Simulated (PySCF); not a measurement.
Correlation energy of W²⁺ (tungsten, charge +2)

[Xe] 4f14 5d3 6s1, high-spin 5F determinant (an excited configuration). All numbers are calculated (PySCF 2.14, scalar relativity by spin-free X2C-1e, in x2c-TZVPPall with one added diffuse shell each of s, p, d, f type (12s8p8d4f1g, 113 functions)). Frozen: [Xe] 4f14; 4 electrons correlated.

| level | correlation energy (mhartree) |
| --- | --- |
| CCSD | -29.27 |
| (T) | -0.29 |
| CCSD(T) | -29.56 |

Diagnostics: T1 = 0.0024, D1 = 0.0050, largest double amplitude 0.017.

Spin-orbit coupling, absent here, splits the open shell strongly.

Cost of the coupled-cluster step: roughly 22 core-seconds, for 4 correlated electrons.

Iterations:

```
CC2 = 0
CCSD nocc = (np.int64(4), np.int64(0)), nmo = (79, 79)
frozen orbitals [[0, 1, 2, 3, 4, 5, 6, 7, 8, 9, 10, 11, 12, 13, 14, 15, 16, 17, 18, 19, 20, 21, 22, 23, 24, 25, 26, 27, 28, 29, 30, 31, 32, 33], [0, 1, 2, 3, 4, 5, 6, 7, 8, 9, 10, 11, 12, 13, 14, 15, 16, 17, 18, 19, 20, 21, 22, 23, 24, 25, 26, 27, 28, 29, 30, 31, 32, 33]]
max_cycle = 100
direct = 0
conv_tol = 1e-08
conv_tol_normt = 1e-06
diis_space = 8
diis_start_cycle = 0
Init t2, MP2 energy = -0.0243978705842676
Init E_corr(UCCSD) = -0.0243978705876183
cycle = 1  E_corr(UCCSD) = -0.0282992856971566  dE = -0.00390141511  norm(t1,t2) = 0.0184956
cycle = 2  E_corr(UCCSD) = -0.0290309082961399  dE = -0.000731622599  norm(t1,t2) = 0.00521213
cycle = 3  E_corr(UCCSD) = -0.0292843325796807  dE = -0.000253424284  norm(t1,t2) = 0.00192135
cycle = 4  E_corr(UCCSD) = -0.0292713000389873  dE = 1.30325407e-05  norm(t1,t2) = 0.00035005
cycle = 5  E_corr(UCCSD) = -0.0292729470601694  dE = -1.64702118e-06  norm(t1,t2) = 6.66081e-05
cycle = 6  E_corr(UCCSD) = -0.0292728731740146  dE = 7.38861548e-08  norm(t1,t2) = 1.10097e-05
cycle = 7  E_corr(UCCSD) = -0.0292728953966252  dE = -2.22226106e-08  norm(t1,t2) = 2.62815e-06
cycle = 8  E_corr(UCCSD) = -0.0292728895819593  dE = 5.81466585e-09  norm(t1,t2) = 1.83251e-06
cycle = 9  E_corr(UCCSD) = -0.0292728920884403  dE = -2.50648098e-09  norm(t1,t2) = 1.96324e-06
cycle = 10  E_corr(UCCSD) = -0.0292728862536604  dE = 5.83477996e-09  norm(t1,t2) = 1.91102e-06
cycle = 11  E_corr(UCCSD) = -0.0292728834092693  dE = 2.84439105e-09  norm(t1,t2) = 8.3358e-07
UCCSD converged
E(UCCSD) = -16137.42646223916  E_corr = -0.02927288340926931
UCCSD(T) correction = -0.000293474288994073
```
